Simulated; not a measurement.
Method: the program with B3LYP-D3(BJ)/def2-SVP. No frequencies were computed at this level.

Input:
```yaml
crystal:
  periodic: [false, false, false]
  atoms:
    - { symbol: C, position_ang: [-3.343983, 0.366046, -0.414161] }
    - { symbol: C, position_ang: [-2.772799, -0.391701, 0.59638] }
    - { symbol: C, position_ang: [-1.40125, -0.544064, 0.658818] }
    - { symbol: C, position_ang: [-0.586434, 0.064193, -0.294979] }
    - { symbol: C, position_ang: [0.867136, -0.094921, -0.232156] }
    - { symbol: N, position_ang: [1.5991, 0.508202, -1.16941] }
    - { symbol: C, position_ang: [2.907923, 0.362084, -1.108804] }
    - { symbol: C, position_ang: [3.52762, -0.38615, -0.11717] }
    - { symbol: C, position_ang: [2.678736, -0.973625, 0.810993] }
    - { symbol: N, position_ang: [1.368954, -0.833099, 0.758423] }
    - { symbol: C, position_ang: [-1.166321, 0.825121, -1.309056] }
    - { symbol: C, position_ang: [-2.538621, 0.973111, -1.365208] }
    - { symbol: H, position_ang: [-4.416946, 0.483497, -0.460536] }
    - { symbol: H, position_ang: [-3.401685, -0.864204, 1.336847] }
    - { symbol: H, position_ang: [-0.939825, -1.130037, 1.438072] }
    - { symbol: H, position_ang: [3.474847, 0.863931, -1.883959] }
    - { symbol: H, position_ang: [4.597509, -0.503265, -0.070929] }
    - { symbol: H, position_ang: [3.055714, -1.578796, 1.626943] }
    - { symbol: H, position_ang: [-0.52453, 1.290332, -2.040629] }
    - { symbol: H, position_ang: [-2.985161, 1.563334, -2.152155] }
basis:
  gaussian: { orbitals: def2-svp }
hamiltonian:
  xc: b3lyp
  dispersion: d3bj
relax:
  max_steps: 150
```

Output:

```
Functional definition: B3LYP
2447 factors; integrals over basis functions are off by at most 3.4e-4 eV
mean field evaluation 1: about -13458.6982 eV, gradient 6.6e1 eV
mean field evaluation 2: about -13457.7317 eV, gradient 7.3e1 eV
mean field evaluation 4: about -13470.2597 eV, gradient 4.3e0 eV
mean field evaluation 8: about -13470.3993 eV, gradient 8.7e-2 eV
mean field evaluation 16: about -13470.3994 eV, gradient 2.5e-5 eV
mean field -13470.39935705 eV, -495.0280458069 hartree, gradient 2.4e-5 eV, S^2 0.000000; 0 other end points of the search recorded, 0 dependent functions left out
reference -13470.39965717 eV, -495.0280568362 hartree; 41, 41 occupied and 167, 167 virtual orbitals, 2447 factors
relax step   1: F+E_penalty+E_count = -13471.50611105 eV  Δ(F+E_penalty+E_count) = +0.000e0 eV  max|allowed force component| = 4.997e-1 eV/Å  Δτ_max = 0.0000 Å  (31 SCF iters, accepted)
these checks for a lower state are left out or cut short: starts, cluster_reference, orbital_swaps, neighbouring_geometries, increment
2447 factors; integrals over basis functions are off by at most 3.6e-4 eV
mean field -13470.47695820 eV, -495.0308975966 hartree, gradient 1.2e-5 eV, S^2 0.000000; 0 other end points of the search recorded, 0 dependent functions left out
reference -13470.47726136 eV, -495.0309087375 hartree; 41, 41 occupied and 167, 167 virtual orbitals, 2447 factors
relax step   2: F+E_penalty+E_count = -13471.57804989 eV  Δ(F+E_penalty+E_count) = -7.194e-2 eV  max|allowed force component| = 1.287e-1 eV/Å  Δτ_max = 0.0389 Å  (34 SCF iters, accepted)
these checks for a lower state are left out or cut short: starts, cluster_reference, orbital_swaps, neighbouring_geometries, increment
2447 factors; integrals over basis functions are off by at most 3.7e-4 eV
mean field evaluation 32: about -13470.4838 eV, gradient 1.3e-5 eV
mean field -13470.48381269 eV, -495.0311494944 hartree, gradient 1.3e-5 eV, S^2 0.000000; 0 other end points of the search recorded, 0 dependent functions left out
reference -13470.48411673 eV, -495.0311606678 hartree; 41, 41 occupied and 167, 167 virtual orbitals, 2447 factors
relax step   3: F+E_penalty+E_count = -13471.58313434 eV  Δ(F+E_penalty+E_count) = -5.084e-3 eV  max|allowed force component| = 6.352e-2 eV/Å  Δτ_max = 0.0123 Å  (34 SCF iters, accepted)
these checks for a lower state are left out or cut short: starts, cluster_reference, orbital_swaps, neighbouring_geometries, increment
2447 factors; integrals over basis functions are off by at most 3.7e-4 eV
mean field -13470.48395018 eV, -495.0311545472 hartree, gradient 5.9e-5 eV, S^2 0.000000; 0 other end points of the search recorded, 0 dependent functions left out
reference -13470.48425421 eV, -495.0311657202 hartree; 41, 41 occupied and 167, 167 virtual orbitals, 2447 factors
relax step   4: F+E_penalty+E_count = -13471.58322155 eV  Δ(F+E_penalty+E_count) = -8.721e-5 eV  max|allowed force component| = 2.226e-2 eV/Å  Δτ_max = 0.0016 Å  (23 SCF iters, accepted)
these checks for a lower state are left out or cut short: starts, cluster_reference, orbital_swaps, neighbouring_geometries, increment
2447 factors; integrals over basis functions are off by at most 3.7e-4 eV
mean field -13470.48392887 eV, -495.0311537640 hartree, gradient 3.5e-5 eV, S^2 0.000000; 0 other end points of the search recorded, 0 dependent functions left out
reference -13470.48423286 eV, -495.0311649355 hartree; 41, 41 occupied and 167, 167 virtual orbitals, 2447 factors
relax step   5: F+E_penalty+E_count = -13471.58323488 eV  Δ(F+E_penalty+E_count) = -1.332e-5 eV  max|allowed force component| = 2.316e-3 eV/Å  Δτ_max = 0.0009 Å  (22 SCF iters, accepted)
2447 factors; integrals over basis functions are off by at most 3.7e-4 eV
mean field -13470.48392887 eV, -495.0311537640 hartree, gradient 3.5e-5 eV, S^2 0.000000; 1 other end points of the search recorded, 0 dependent functions left out
reference -13470.48423286 eV, -495.0311649355 hartree; 41, 41 occupied and 167, 167 virtual orbitals, 2447 factors
Total energy: -13471.58353887 eV, -495.0715636861 hartree
Atom 0 at    -3.381680     0.370173    -0.415790 Å, force    -0.000025     0.000003    -0.000001 eV/Å
Atom 1 at    -2.803257    -0.394013     0.603073 Å, force    -0.000281    -0.000276     0.000421 eV/Å
Atom 2 at    -1.418613    -0.546771     0.664604 Å, force     0.000151     0.000227    -0.000326 eV/Å
Atom 3 at    -0.595041     0.065135    -0.295351 Å, force    -0.000087     0.000010    -0.000004 eV/Å
Atom 4 at     0.878223    -0.096135    -0.231677 Å, force     0.002316    -0.000254     0.000100 eV/Å
Atom 5 at     1.615891     0.511784    -1.176365 Å, force     0.000952    -0.000026    -0.000037 eV/Å
Atom 6 at     2.936078     0.363941    -1.114580 Å, force    -0.000860    -0.000673     0.000937 eV/Å
Atom 7 at     3.556927    -0.389358    -0.115903 Å, force    -0.001224     0.000134    -0.000053 eV/Å
Atom 8 at     2.705228    -0.981464     0.819131 Å, force    -0.000611     0.000834    -0.001000 eV/Å
Atom 9 at     1.383920    -0.840157     0.766750 Å, force     0.000929    -0.000180     0.000118 eV/Å
Atom 10 at    -1.182132     0.831459    -1.316276 Å, force     0.000070    -0.000251     0.000335 eV/Å
Atom 11 at    -2.567177     0.981883    -1.374452 Å, force    -0.000177     0.000326    -0.000441 eV/Å
Atom 12 at    -4.467045     0.488982    -0.462701 Å, force    -0.000414     0.000045    -0.000018 eV/Å
Atom 13 at    -3.436342    -0.873348     1.353702 Å, force    -0.000149    -0.000072     0.000118 eV/Å
Atom 14 at    -0.949699    -1.138521     1.451213 Å, force    -0.000287     0.000136    -0.000164 eV/Å
Atom 15 at     3.526167     0.865087    -1.891340 Å, force     0.000044     0.000429    -0.000569 eV/Å
Atom 16 at     4.640424    -0.507962    -0.069074 Å, force     0.000193    -0.000021     0.000008 eV/Å
Atom 17 at     3.104753    -1.590937     1.638662 Å, force    -0.000098    -0.000423     0.000566 eV/Å
Atom 18 at    -0.531182     1.300624    -2.054485 Å, force    -0.000322    -0.000069     0.000137 eV/Å
Atom 19 at    -3.015459     1.579589    -2.171818 Å, force    -0.000120     0.000102    -0.000130 eV/Å
Dipole moment:     0.326982    -0.035793     0.014132 e Å
```

Cost: very roughly 3 core-minutes.
